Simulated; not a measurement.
Values are calculated unless marked as measured or tabulated.
Problem. Coulomb parameter of the 4f shell of the thulium ion Tm2+ in the model configuration [Xe] 4f12 5d1, as a second difference U = [E(n + 0.5) + E(n - 0.5) - 2 E(n)] / (0.5)^2 with all orbitals relaxed. "Bare": the charge of the atom changes with n. "Screened": the 5d shell takes up the change at fixed total charge, which measures U(4f,4f) + U(5d,5d) - 2 U(4f,5d). Level of theory: scalar-relativistic Kohn-Sham, r2SCAN, spin-unpolarised, spherical densities, finite nucleus; meta-GGA in the generalised Kohn-Sham scheme; Fermi nuclear charge, rms radius 5.2256 fm (a radial shooting solver on a logarithmic mesh with Libxc functionals). Estimate both.

Solution. U(bare) = 17.814 eV, U(screened by 5d) = 5.222 eV, against the Slater integral F0(4f,4f) = 33.851 eV with frozen orbitals.

Timing: 5 timed runs behind this took 0.12 to 0.13 s of wall time each (median 0.13 s), on one thread of Arm Neoverse V2. The hosts were shared with other jobs.
